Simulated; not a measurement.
Cartesian coordinates in Å:
```
C -0.3194 -2.7014 0.7818
C -0.1544 -1.3969 0.6165
Te 0.0345 -0.4246 -1.2189
C 0.1789 1.4773 -0.3754
C 0.2958 2.6111 -1.0515
H -0.3765 -3.3983 -0.0476
H -0.4047 -3.1236 1.7775
H -0.1018 -0.7272 1.4704
H 0.1543 1.4738 0.7108
H 0.3700 3.5587 -0.5284
H 0.3232 2.6512 -2.1352
```

The species carries charge 0 and has multiplicity 1. Te takes the def2 core potential.

Question: List the ωB97M-V/def2-TZVPP orbital energies in eV. (An estimate is asked.)

Answer: The calculation gave: Occupied: -282.27, -282.27, -281.56, -281.56, -174.89, -123.78, -123.68, -123.46, -46.81, -46.76, -46.56, -46.48, -46.45, -24.74, -24.28, -20.94, -18.54, -18.00, -15.73, -15.36, -14.08, -13.94, -11.45, -11.43, -10.62, -10.55, -7.69. Lowest empty: 1.18, 1.85, 2.04, 2.50, 3.08, 4.02, 4.08, 4.53.

Wall-clock times of runs on this molecule (11 atoms): B97M-V/def2-TZVPP single point, 11 s; wB97M-V/def2-TZVPP single point, 14 s. They ran on 4 threads of Arm Neoverse V1. The hosts were shared with other jobs. The program was a development build.
